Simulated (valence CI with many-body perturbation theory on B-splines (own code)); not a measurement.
E1 transitions of Sg73+

Method: configuration interaction combined with many-body perturbation theory (CI+MBPT): five valence electrons over a frozen Dirac-Fock core [Ar] 3d10, a basis of 11 s, 11 p, 10 d, 8 f, 5 g, 2 h functions for each j, with the one-electron correlation potential Σ1 (screened to all orders), the two-electron term Σ2, the three-electron term Σ3, Breit, model QED; selected single and double excitations, second order for the rest, scaled by the run's own slope (own B-spline code, finite nucleus).

No measured spectrum was set against this ion. As an estimate, large intervals hold to a few tenths of a per cent, small ones and those within an open d or f shell to about a per cent. Among the levels kept, up to 2200 cm⁻¹ of a level comes from second order outside the variational space, and about a tenth of that is noise between levels of different J, which matters for small intervals.

Lines 51 to 100 of 574 in falling wavelength, among levels below 1892.3 eV, chosen from the strongest by gf and those to the six lowest levels. Wavelengths and rates use the calculated energies. Electric multipoles are in the length gauge with retardation, E1 and E2 with the static RPA response of the core. Weak lines are less certain than strong ones. Lines between different terms over intervals too small for the method are left out, as are lines whose strength nearly cancels. The highest levels of a list are the least certain.

Levels are named by their leading jj configuration (3d3/2^4 stands for four electrons in 3d with j = 3/2), which in mixed levels can hold well under half, so a name can repeat and another be missing. Letters in brackets count levels of one name in rising energy.

| λ vac (Å) | Upper | Lower | A (s⁻¹) | S (a.u.) with core polarisation | S without |
| --- | --- | --- | --- | --- | --- |
| 60.50 | (4s 4p1/2^2 4d3/2 4d5/2) J=7/2 [b] | (4s^2 4p1/2 4d3/2 4d5/2) J=9/2 | 7.55e+10 | 6.60e-02 | 6.92e-02 |
| 60.44 | (4s 4p1/2^2 4d5/2^2) J=7/2 | (4s^2 4p1/2 4d5/2^2) J=9/2 | 9.14e+10 | 7.97e-02 | 8.36e-02 |
| 60.30 | (4s 4p1/2^2 4p3/2 4d5/2) J=7/2 [a] | (4s^2 4p1/2 4p3/2 4d5/2) J=9/2 | 3.33e+10 | 2.88e-02 | 3.03e-02 |
| 59.95 | (4s 4p1/2^2 4p3/2 4f7/2) J=5/2 [b] | (4s^2 4p1/2 4p3/2 4f7/2) J=5/2 [b] | 6.25e+10 | 3.99e-02 | 4.18e-02 |
| 59.79 | (4s 4p1/2^2 4d3/2 4f5/2) J=9/2 | (4s^2 4p1/2 4d3/2 4f5/2) J=9/2 | 5.60e+10 | 5.90e-02 | 6.19e-02 |
| 59.72 | (4s 4p1/2^2 4d5/2^2) J=7/2 | (4s^2 4p1/2 4d5/2^2) J=7/2 | 3.27e+10 | 2.75e-02 | 2.89e-02 |
| 59.31 | (4s 4p1/2^2 4p3/2 4f7/2) J=7/2 [b] | (4s^2 4p1/2 4p3/2 4f7/2) J=9/2 [b] | 7.35e+10 | 6.06e-02 | 6.35e-02 |
| 59.24 | (4s 4p1/2^2 4p3/2 4f5/2) J=7/2 [b] | (4s^2 4p1/2 4p3/2 4f5/2) J=9/2 | 9.41e+10 | 7.73e-02 | 8.10e-02 |
| 59.12 | (4s 4p1/2^2 4p3/2 4d5/2) J=5/2 [b] | (4s^2 4p1/2 4p3/2 4d5/2) J=7/2 [b] | 9.97e+10 | 6.10e-02 | 6.40e-02 |
| 58.93 | (4s 4p1/2^2 4p3/2 4f7/2) J=7/2 [b] | (4s^2 4p1/2 4p3/2 4f7/2) J=7/2 [b] | 4.39e+10 | 3.55e-02 | 3.72e-02 |
| 58.61 | (4s 4p1/2^2 4p3/2 4f7/2) J=9/2 [b] | (4s^2 4p1/2 4p3/2 4f7/2) J=11/2 | 9.56e+10 | 9.50e-02 | 9.96e-02 |
| 58.32 | (4s 4p1/2^2 4d3/2 4d5/2) J=5/2 [b] | (4s^2 4p1/2 4d3/2 4d5/2) J=7/2 | 4.97e+10 | 2.92e-02 | 3.06e-02 |
| 57.88 | (4s 4p1/2^2 4p3/2 4f7/2) J=7/2 [b] | (4s^2 4p1/2 4p3/2 4f7/2) J=5/2 [a] | 3.28e+10 | 2.51e-02 | 2.63e-02 |
| 57.82 | (4s 4p1/2^2 4p3/2^2) J=3/2 | (4s^2 4p1/2 4p3/2^2) J=5/2 | 1.11e+11 | 4.24e-02 | 4.45e-02 |
| 57.74 | (4p1/2^2 4p3/2^3) J=3/2 | (4s 4p1/2 4p3/2^3) J=5/2 | 9.84e+10 | 3.74e-02 | 3.93e-02 |
| 57.39 | (4s 4p1/2^2 4p3/2 4f5/2) J=5/2 [b] | (4s^2 4p1/2 4p3/2 4f5/2) J=7/2 [a] | 5.46e+10 | 3.06e-02 | 3.20e-02 |
| 57.35 | (4s 4p1/2^2 4p3/2 4d5/2) J=7/2 [b] | (4s^2 4p1/2 4p3/2 4d5/2) J=9/2 | 7.26e+10 | 5.41e-02 | 5.67e-02 |
| 57.23 | (4s 4p1/2^2 4p3/2 4d3/2) J=5/2 [b] | (4s^2 4p1/2 4p3/2 4d3/2) J=7/2 | 1.08e+11 | 6.01e-02 | 6.30e-02 |
| 56.76 | (4s 4p1/2^2 4p3/2 4f7/2) J=9/2 [b] | (4s^2 4p1/2 4p3/2 4f7/2) J=9/2 [a] | 3.41e+10 | 3.07e-02 | 3.22e-02 |
| 55.85 | (4s 4p1/2^2 4p3/2^2) J=3/2 | (4s^2 4p1/2 4p3/2^2) J=3/2 | 3.83e+10 | 1.32e-02 | 1.38e-02 |
| 55.52 | (4s 4p1/2 4p3/2^2 4d3/2) J=5/2 [e] | (4s^2 4p3/2^2 4d3/2) J=7/2 | 6.88e+10 | 3.48e-02 | 3.65e-02 |
| 54.87 | (4s 4p1/2^2 4p3/2 4d5/2) J=7/2 [b] | (4s^2 4p1/2 4p3/2 4d5/2) J=7/2 [a] | 3.43e+10 | 2.24e-02 | 2.34e-02 |
| 48.80 | (4s^2 4p1/2 4p3/2 4d3/2) J=3/2 [a] | (4s^2 4p1/2 4p3/2^2) J=1/2 | 1.70e+10 | 3.90e-03 | 4.05e-03 |
| 48.79 | (4s^2 4p1/2 4p3/2 4d3/2) J=1/2 [a] | (4s^2 4p1/2 4p3/2^2) J=1/2 | 1.66e+10 | 1.90e-03 | 1.98e-03 |
| 46.83 | (4s^2 4p1/2 4p3/2 4d3/2) J=5/2 [a] | (4s^2 4p1/2 4p3/2^2) J=5/2 | 3.90e+10 | 1.19e-02 | 1.23e-02 |
| 46.53 | (4s^2 4p1/2 4p3/2 4d3/2) J=3/2 [a] | (4s^2 4p1/2 4p3/2^2) J=5/2 | 4.12e+10 | 8.18e-03 | 8.53e-03 |
| 45.38 | (4s^2 4p1/2 4d3/2 4f7/2) J=11/2 | (4s^2 4p1/2 4p3/2 4f7/2) J=11/2 | 5.37e+10 | 2.97e-02 | 3.09e-02 |
| 45.27 | (4s^2 4p1/2 4p3/2 4d3/2) J=7/2 | (4s^2 4p1/2 4p3/2^2) J=5/2 | 1.16e+10 | 4.23e-03 | 4.40e-03 |
| 45.24 | (4s^2 4p1/2 4p3/2 4d3/2) J=3/2 [a] | (4s^2 4p1/2 4p3/2^2) J=3/2 | 2.34e+10 | 4.29e-03 | 4.45e-03 |
| 45.24 | (4s^2 4p1/2 4p3/2 4d3/2) J=1/2 [a] | (4s^2 4p1/2 4p3/2^2) J=3/2 | 2.82e+10 | 2.57e-03 | 2.68e-03 |
| 45.16 | (4s^2 4p1/2^2 4d3/2) J=3/2 | (4s^2 4p1/2^2 4p3/2) J=3/2 | 6.72e+10 | 1.22e-02 | 1.27e-02 |
| 44.69 | (4s 4p1/2^2 4d3/2 4d5/2) J=7/2 [b] | (4s 4p1/2^2 4p3/2 4d5/2) J=7/2 [a] | 5.35e+10 | 1.88e-02 | 1.96e-02 |
| 44.59 | (4s^2 4p1/2 4d3/2 4d5/2) J=9/2 | (4s^2 4p1/2 4p3/2 4d5/2) J=9/2 | 6.79e+10 | 2.97e-02 | 3.09e-02 |
| 43.91 | (4s^2 4p1/2 4d3/2 4f5/2) J=9/2 | (4s^2 4p1/2 4d3/2 4d5/2) J=9/2 | 5.53e+10 | 2.31e-02 | 2.40e-02 |
| 42.65 | (4s^2 4p1/2 4p3/2 4d3/2) J=3/2 [b] | (4s^2 4p1/2 4p3/2^2) J=1/2 | 1.16e+10 | 1.78e-03 | 1.85e-03 |
| 42.49 | (4s^2 4p1/2 4p3/2 4d3/2) J=1/2 [b] | (4s^2 4p1/2 4p3/2^2) J=1/2 | 3.11e+09 | 2.35e-04 | 2.40e-04 |
| 42.44 | (4s 4p1/2^2 4d3/2 4d5/2) J=9/2 | (4s 4p1/2^2 4p3/2 4d5/2) J=9/2 | 8.51e+10 | 3.21e-02 | 3.34e-02 |
| 42.18 | (4s 4p1/2^2 4d3/2 4f5/2) J=9/2 | (4s 4p1/2^2 4d3/2 4d5/2) J=9/2 | 7.10e+10 | 2.63e-02 | 2.73e-02 |
| 41.93 | (4s^2 4p1/2^2 4f5/2) J=5/2 | (4s^2 4p1/2^2 4d5/2) J=5/2 | 2.55e+10 | 5.56e-03 | 5.77e-03 |
| 41.49 | (4s^2 4p1/2 4p3/2 4d3/2) J=5/2 [b] | (4s^2 4p1/2 4p3/2^2) J=5/2 | 7.67e+09 | 1.62e-03 | 1.69e-03 |
| 40.90 | (4s^2 4p1/2 4p3/2 4d3/2) J=3/2 [b] | (4s^2 4p1/2 4p3/2^2) J=5/2 | 7.64e+09 | 1.03e-03 | 1.06e-03 |
| 40.52 | (4s^2 4p1/2 4d3/2 4f7/2) J=9/2 [b] | (4s^2 4p1/2 4p3/2 4f7/2) J=7/2 [a] | 5.34e+10 | 1.75e-02 | 1.82e-02 |
| 40.47 | (4s^2 4p1/2 4p3/2 4d3/2) J=5/2 [b] | (4s^2 4p1/2 4p3/2^2) J=3/2 | 9.21e+09 | 1.81e-03 | 1.87e-03 |
| 39.91 | (4s^2 4p1/2 4p3/2 4d3/2) J=3/2 [b] | (4s^2 4p1/2 4p3/2^2) J=3/2 | 3.11e+09 | 3.91e-04 | 4.02e-04 |
| 39.77 | (4s^2 4p1/2 4p3/2 4d3/2) J=1/2 [b] | (4s^2 4p1/2 4p3/2^2) J=3/2 | 5.37e+10 | 3.33e-03 | 3.47e-03 |
| 38.28 | (4s^2 4p1/2 4d3/2 4f7/2) J=9/2 [b] | (4s^2 4p1/2 4p3/2 4f5/2) J=7/2 [c] | 6.62e+10 | 1.83e-02 | 1.90e-02 |
| 38.01 | (4s^2 4p1/2 4p3/2 4f7/2) J=7/2 [a] | (4s^2 4p1/2 4p3/2 4d5/2) J=5/2 [b] | 9.27e+10 | 2.01e-02 | 2.08e-02 |
| 37.93 | (4s^2 4p1/2 4d5/2 4f7/2) J=7/2 [a] | (4s^2 4p1/2 4d5/2^2) J=7/2 | 1.77e+11 | 3.82e-02 | 3.96e-02 |
| 37.92 | (4s^2 4p1/2 4p3/2 4f7/2) J=5/2 [a] | (4s^2 4p1/2 4p3/2 4d5/2) J=5/2 [b] | 1.06e+11 | 1.71e-02 | 1.77e-02 |
| 37.89 | (4s^2 4p1/2 4d5/2 4f7/2) J=9/2 [a] | (4s^2 4p1/2 4d5/2^2) J=9/2 | 1.75e+11 | 4.71e-02 | 4.87e-02 |

The calculation behind this took 5.1 min of wall time on one thread of Arm Neoverse V1. The host was shared with other jobs.
